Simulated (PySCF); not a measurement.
At²⁺: excitation energy

At²⁺ [Xe] 4f14 5d10 6s2 6p3 (4S) → At²⁺ [Xe] 4f14 5d10 6s2 6p2 7s1 (4P), as a difference of total energies. Calculation: PySCF 2.14, in aug-cc-pVTZ-PP with one added diffuse shell each of d, f type with ECP60MDF (6s5p5d3f, 67 functions); a scalar-relativistic core potential. Correlated levels: valence: 5s2 5p6 5d10 frozen. The calculations carry no spin-orbit coupling.

```json
{"method": "UHF", "excitation energy (cm⁻¹)": "109250"}
{"method": "LDA", "excitation energy (cm⁻¹)": "105620"}
{"method": "PBE0", "excitation energy (cm⁻¹)": "106960"}
{"method": "BHandHLYP", "excitation energy (cm⁻¹)": "108530"}
{"method": "M06-2X", "excitation energy (cm⁻¹)": "108880"}
{"method": "MP2 (valence)", "excitation energy (cm⁻¹)": "109110"}
{"method": "SCS-MP2 (valence)", "excitation energy (cm⁻¹)": "109210"}
```

Spin-orbit coupling is strong in these open shells (close to jj coupling). The scalar numbers leave it out and a first-order estimate fails, so it can dominate the gap to the real levels.

The promoted electron is Rydberg-like, and one or two diffuse shells describe it only roughly, which tends to raise the upper state.
